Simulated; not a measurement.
CH₅AlBrCl, singlet: at a first-order saddle point.

Input (in.yaml):

```yaml
crystal:
  periodic: [false, false, false]
  atoms:
    - {symbol: Al, position_ang: [0.106526, -0.511421, 0.481394]}
    - {symbol: H, position_ang: [0.463721, -1.856439, -0.359066]}
    - {symbol: C, position_ang: [-1.142631, 0.802950, -0.194760]}
    - {symbol: Cl, position_ang: [0.560761, -0.671684, 2.529492]}
    - {symbol: H, position_ang: [1.712845, -1.121692, -0.781382]}
    - {symbol: Br, position_ang: [2.496415, 0.153531, -0.703433]}
    - {symbol: H, position_ang: [-0.901786, 1.798578, 0.186363]}
    - {symbol: H, position_ang: [-1.135101, 0.841298, -1.286488]}
    - {symbol: H, position_ang: [-2.160649, 0.564880, 0.127980]}
basis:
  gaussian: {orbitals: def2-TZVPP}
hamiltonian: {xc: pbe, dispersion: d4}
```

Launched with

```bash
dft run in.yaml --threads 8 --pin off --events-out ev --progress --plain --max-ram 19148MiB
```

What the program printed:

```
Functional definition: PBE
  name "PBE"
  cite "Perdew, Burke & Ernzerhof, Phys. Rev. Lett. 77, 3865 (1996) doi:10.1103/PhysRevLett.77.3865"
  parent pbe
  parameter kappa = 0.804
  parameter beta = 0.06672455060314922
  exchange = pbe_x(kappa = kappa, mu = beta*pi^2/3)
  correlation = pbe_c(beta = beta)
1414 factors; their error is unknown
mean field evaluation 1: about -90256.0147 eV, gradient 6.8e1 eV
mean field evaluation 2: about -90232.2642 eV, gradient 9.9e1 eV
mean field evaluation 4: about -90266.4118 eV, gradient 9.7e0 eV
mean field evaluation 8: about -90266.6182 eV, gradient 2.2e-1 eV
mean field evaluation 16: about -90266.5768 eV, gradient 2.9e-4 eV
mean field -90266.57681461 eV, -3317.2355130536 hartree, gradient 7.9e-5 eV, S^2 0.000000; 0 other end points of the search recorded, 0 dependent functions left out
reference -90266.57685832 eV, -3317.2355146600 hartree; 38, 38 occupied and 195, 195 virtual orbitals, 1414 factors
Total energy: -90266.78276190 eV, -3317.2430814770 hartree
```

Hardware: 8 CPU threads of an Intel Xeon Platinum 8488C, shared host. Wall time about 1.1 s.
